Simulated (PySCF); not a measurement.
# Telling isomers of C₁₀H₈O₂ apart by NMR

- NMR shieldings at PBE0/pcSseg-1/GIAO
- structure optimised with GFN2-xTB
- code: PySCF
- fast rotation and ring inversion assumed for equivalent nuclei, non-relativistic Hamiltonian, no solvent model, single conformer

Referencing at the same level of theory: TMS for $^{1}$H (σ = 31.72 ppm) and $^{13}$C (σ = 186.93 ppm). Where no couplings were computed, multiplicities follow the n + 1 count of equivalent neighbours, and m marks all less simple cases (inequivalent or close neighbours, rings, F or P nearby). Shifts are as computed. Against solution values, carbons near 30 ppm lie about +3 ppm off and those near 130 ppm about +5 ppm. Of 1211 compounds with measured shifts, 218 miss one by over three times the rms of a fit or turn the order of signals round; such compounds aren't used in these exercises.

(1) Tabulate the signals of `C=Cc1cccc2c1COC2=O`, `COC(=O)C#Cc1ccccc1`, `C#Cc1ccccc1C(=O)OC` and their relative energies.

(2) What is the quickest way to tell C=Cc1cccc2c1COC2=O from COC(=O)C#Cc1ccccc1?

(3) What is the quickest way to tell C=Cc1cccc2c1COC2=O from C#Cc1ccccc1C(=O)OC?

(4) What is the quickest way to tell COC(=O)C#Cc1ccccc1 from C#Cc1ccccc1C(=O)OC?

## Answers

(1) 
```tsv
SMILES	carbon types	δC	δH	E rel. (kcal/mol)
C=Cc1cccc2c1COC2=O	4×C 4×CH 2×CH2	174.6, 151.4, 138.5, 136.8, 134.3, 133.8, 132.7, 132.5, 123.2, 70.4	8.21 (d, 1H), 8.18 (d, 1H), 7.84 (m, 1H), 6.85 (m, 1H), 6.39 (m, 1H), 5.83 (m, 1H), 5.43 (s, 2H)	0.0
COC(=O)C#Cc1ccccc1	4×C 5×CH 1×CH3	161.4, 142.0, 136.7, 134.2, 124.8, 93.1, 91.2, 53.7	8.04 (d, 2H), 7.75 (m, 1H), 7.72 (m, 2H), 3.96 (s, 3H)	35.9
C#Cc1ccccc1C(=O)OC	4×C 5×CH 1×CH3	173.8, 141.3, 138.4, 138.4, 137.6, 133.5, 127.9, 95.2, 88.3, 51.8	8.50 (d, 1H), 7.96 (d, 1H), 7.73 (m, 1H), 7.69 (m, 1H), 4.22 (s, 3H), 3.27 (s, 1H)	38.6
```

Energies are electronic energies at PBE0/pcSseg-1 on these geometries, without zero-point or thermal terms, each for the one conformer computed, which needn't be the lowest.

(2) Count the carbon signals: 10 against 8. The first has a terminal =CH2 carbon at 123.2 ppm, the second a methyl carbon bonded to O (CH3) at 53.7 ppm. Their most deshielded carbons lie at 174.6 and 161.4 ppm.

(3) Both give the same number of carbon signals, but DEPT or the intensities differ. The first has a terminal =CH2 carbon at 123.2 ppm, the second a methyl carbon bonded to O (CH3) at 51.8 ppm. Their most deshielded carbons lie at 174.6 and 173.8 ppm.

(4) Count the carbon signals: 8 against 10. The first has an ester carbonyl carbon (C) at 161.4 ppm, the second a terminal alkyne carbon (CH) at 95.2 ppm. Their most deshielded carbons lie at 161.4 and 173.8 ppm. In the proton spectra the most deshielded non-exchanging signals are 8.04 (d, 2H) and 8.50 (d, 1H).

Run times: 3 timed runs behind this (PBE0/pcSseg-1 NMR shielding; inputs of 20 atoms) took 46 s to 3.1 min of wall time each, on one thread of Arm Neoverse V1 (where recorded). Some hosts were shared with other jobs, which can slow a run.
